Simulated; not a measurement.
PBE exchange is replaced step by step with exact exchange (0 % is PBE, 25 % PBE0; no dispersion term), basis def2-SVP. System: trans-[Cr(NH3)2(acac)2]+ (C10H20CrN2O4⁺). The state is a quartet with charge 1. Geometry: PBE-D4/def2-SVP.

Geometry of the quartet:

```xyz
37

Cr   -0.0001   -0.0001    0.0011
N     0.2793    0.6731   -1.9627
H    -0.5923    1.0096   -2.3985
H     0.6495   -0.0850   -2.5545
H     0.9567    1.4493   -1.9834
N    -0.2800   -0.6727    1.9650
H     0.5904   -1.0133    2.3997
H    -0.9612   -1.4455    1.9875
H    -0.6454    0.0878    2.5565
O     1.5929    0.9639    0.5706
C     2.7622    0.4788    0.8272
C     3.7577    1.4582    1.3854
C     3.1261   -0.8682    0.6029
C     2.2884   -1.8176   -0.0249
C     2.7977   -3.1961   -0.3440
O     1.0673   -1.5841   -0.3752
H     4.7462    1.0026    1.5738
H     3.8726    2.3089    0.6820
H     3.3641    1.8896    2.3295
H     4.1486   -1.1744    0.8594
H     3.8478   -3.3460   -0.0358
H     2.7049   -3.3805   -1.4344
H     2.1553   -3.9531    0.1525
O    -1.5927   -0.9642   -0.5685
C    -2.7612   -0.4790   -0.8280
C    -3.7568   -1.4591   -1.3845
C    -3.1244    0.8688   -0.6070
C    -2.2883    1.8178    0.0235
C    -2.7982    3.1965    0.3410
O    -1.0682    1.5840    0.3771
H    -4.7378   -0.9981   -1.5968
H    -3.3520   -1.9132   -2.3128
H    -3.8923   -2.2943   -0.6663
H    -4.1462    1.1754   -0.8665
H    -3.8455    3.3484    0.0246
H    -2.1505    3.9536   -0.1481
H    -2.7146    3.3782    1.4327
```

HOMO and LUMO are taken over both spins.

```
exact exchange (%)  HOMO (eV)  LUMO (eV)  gap (eV)   ⟨S²⟩
                 0      -8.13      -6.45      1.67  3.773
                 5      -8.54      -6.21      2.32  3.773
                10      -8.90      -5.98      2.92  3.773
                15      -9.23      -5.76      3.47  3.774
                25      -9.81      -5.34      4.47  3.773
                35     -10.34      -4.93      5.41  3.772
                50     -11.10      -4.33      6.77  3.770
```

Run times: 7 timed runs behind this (inputs of 37 atoms) took 4.1 to 7 s of wall time each (median 4.7 s), on one NVIDIA H100 GPU, with 2 threads of AMD EPYC 7R13. For example: PBE-D4/def2-SVP single point, 4.1 s. Launch command: `dft run in.yaml --threads 2 --pin off --events-out ev --progress --plain --max-ram 22528MiB --backend cuda --devices 0, --max-vram 18GiB`. The hosts and some GPUs were shared, so the times are rough. The program was a development build.
